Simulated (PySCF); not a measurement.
## Circular dichroism: `C[C@@H]1C[S@+](C)[GaH2-][S]1`, C4H11GaS2

Molfile (atoms numbered from 1):
```
C4H11GaS2
     RDKit          3D

 18 18  0  0  0  0  0  0  0  0999 V2000
   -2.5787    0.0102    0.1805 C   0  0  0  0  0  0  0  0  0  0  0  0
   -1.1669   -0.4136   -0.1916 C   0  0  2  0  0  0  0  0  0  0  0  0
   -0.2531   -0.3363    1.0323 C   0  0  0  0  0  0  0  0  0  0  0  0
    1.5196   -0.6208    0.6836 S   0  0  0  0  0  0  0  0  0  0  0  0
    2.1602    1.0667    0.7930 C   0  0  0  0  0  0  0  0  0  0  0  0
    1.2890   -0.7116   -1.8326 Ga  0  0  0  0  0  4  0  0  0  0  0  0
   -0.5312    0.6196   -1.5655 S   0  0  0  0  0  0  0  0  0  0  0  0
   -2.9674   -0.5977    1.0137 H   0  0  0  0  0  0  0  0  0  0  0  0
   -2.6009    1.0693    0.4825 H   0  0  0  0  0  0  0  0  0  0  0  0
   -3.2533   -0.1103   -0.6784 H   0  0  0  0  0  0  0  0  0  0  0  0
   -1.1885   -1.4598   -0.5420 H   0  0  0  0  0  0  0  0  0  0  0  0
   -0.3222    0.6566    1.5018 H   0  0  0  0  0  0  0  0  0  0  0  0
   -0.5436   -1.0879    1.7835 H   0  0  0  0  0  0  0  0  0  0  0  0
    3.2065    1.0357    0.4613 H   0  0  0  0  0  0  0  0  0  0  0  0
    2.1130    1.4115    1.8349 H   0  0  0  0  0  0  0  0  0  0  0  0
    1.5728    1.7170    0.1286 H   0  0  0  0  0  0  0  0  0  0  0  0
    2.6005   -0.0141   -2.3392 H   0  0  0  0  0  0  0  0  0  0  0  0
    0.9376   -2.2316   -2.0303 H   0  0  0  0  0  0  0  0  0  0  0  0
  1  2  1  0
  2  3  1  0
  3  4  1  0
  4  5  1  6
  4  6  1  0
  6  7  1  0
  7  2  1  0
  1  8  1  0
  1  9  1  0
  1 10  1  0
  2 11  1  6
  3 12  1  0
  3 13  1  0
  5 14  1  0
  5 15  1  0
  5 16  1  0
  6 17  1  0
  6 18  1  0
M  CHG  2   4   1   6  -1
M  END
```

Computed, not measured: TDDFT wB97X-D/def2-SVPD circular dichroism and optical rotation, one conformer, gas phase (PySCF). Geometry: PBE0-D3(BJ)/def2-SVP.

The calculation is non-relativistic, which matters for the atoms heavier than Zn.

Q: What are the CIP labels of the stereocentres?

A: C2 R, S4 S.

Q: List the lowest 12 singlet excitations with oscillator and rotatory strengths.

A: Rotatory strengths R in 10⁻⁴⁰ esu² cm², velocity form and length form (origin at the centre of mass); f in length form.
```
state  E (eV)  λ (nm)      f  R (velocity)  R (length)                                  main
    1    5.53     224  0.002          +2.7        +2.5    HOMO→LUMO+1 0.66, HOMO→LUMO+4 0.12
    2    5.77     215  0.015         -31.9       -32.2      HOMO→LUMO 0.68, HOMO→LUMO+3 0.13
    3    6.17     201  0.020         +23.6       +23.0      HOMO→LUMO+3 0.49, HOMO→LUMO 0.11
    4    6.42     193  0.007         -17.5       -17.1    HOMO−2→LUMO 0.24, HOMO−1→LUMO 0.13
    5    6.52     190  0.020         -14.4       -14.9    HOMO→LUMO+5 0.38, HOMO→LUMO+2 0.19
    6    6.66     186  0.003          +4.7        +4.2  HOMO−1→LUMO+1 0.29, HOMO−1→LUMO 0.17
    7    6.71     185  0.012         -47.7       -44.3  HOMO→LUMO+2 0.26, HOMO−1→LUMO+1 0.24
    8    6.96     178  0.021         +26.3       +24.9    HOMO→LUMO+6 0.51, HOMO→LUMO+4 0.18
    9    7.03     176  0.129        -126.8      -125.6    HOMO−1→LUMO 0.23, HOMO−2→LUMO 0.21
   10    7.16     173  0.006         +18.2       +18.1  HOMO−3→LUMO 0.31, HOMO−3→LUMO+1 0.30
   11    7.21     172  0.067         +39.1       +40.2    HOMO→LUMO+4 0.20, HOMO→LUMO+6 0.16
   12    7.29     170  0.051         +29.3       +28.8  HOMO−1→LUMO+2 0.18, HOMO−2→LUMO 0.15
```

Among the states computed, the strongest CD band (largest |R|) is state 9. The largest dissymmetry factor in size, g = 4R/(D+G), with D and G the electric and magnetic dipole strengths, is -0.039 for state 7 (velocity form, f = 0.012), among bands with |R| over 0.5. The mirror image has the same energies and oscillator strengths and all R with the opposite sign.

Cost: the PySCF run behind this (18 atoms in its input) took 5.1 min (wall time) on one thread of Arm Neoverse V1, with a peak memory of 1.3 GiB. The host was shared with other jobs.
